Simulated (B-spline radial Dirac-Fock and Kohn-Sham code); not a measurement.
Energy-loss ionisation edge N3 of Mt

System: the free meitnerium atom in the configuration [Rn] 5f14 6d7 7s2 (predicted ground configuration). Method: the first Born approximation with generalised oscillator strengths from a Dirac-Hartree-Slater potential (longitudinal and transverse terms; continuum final states only, so no white lines or fine structure). Computed with a B-spline atomic structure program. The edge is taken at 1836.9 eV (orbital energy of the model).

Input file task.json (cfg lists n, l and occupation; rrms is the nuclear radius in fm):

```json
{"items": [{
  "Z": 109,
  "q": 0,
  "cfg": [[1, 0, 2], [2, 0, 2], [2, 1, 6], [3, 0, 2], [3, 1, 6], [3, 2, 10], [4, 0, 2], [4, 1, 6], [4, 2, 10], [4, 3, 14], [5, 0, 2], [5, 1, 6], [5, 2, 10], [5, 3, 14], [6, 0, 2], [6, 1, 6], [6, 2, 7], [7, 0, 2]],
  "A": 277,
  "rrms": 6.0196,
  "do": "eels",
  "beams": [[60, 50], [60, 100], [80, 5], [80, 20], [80, 100], [120, 10], [120, 20], [120, 100], [200, 5], [200, 20], [200, 50], [200, 100], [300, 10], [300, 100]]
}]}
```

Command: `python xray2_run.py task.json out`

Edge shape dσ/dE in barn per eV:

```
E − edge (eV)  120 kV, 10 mrad  120 kV, 100 mrad  300 kV, 100 mrad
            1            0.248              1.28             0.893
            3            0.267              1.34             0.937
            6            0.286              1.40             0.983
           10            0.303              1.47              1.04
           15            0.318              1.57              1.11
           20            0.325              1.64              1.15
           30            0.327              1.69              1.19
           40            0.319              1.70              1.19
           50            0.310              1.70              1.19
           65            0.300              1.74              1.22
           80            0.293              1.85              1.30
          100            0.283              1.96              1.40
          125            0.271              1.98              1.42
          150            0.258              1.92              1.39
          200            0.237              1.79              1.30
          250            0.217              1.68              1.23
          300            0.199              1.58              1.16
```

For the first setting the maximum lies 30 eV above the edge. The intensity 300 eV above the edge is 61 % of the maximum.
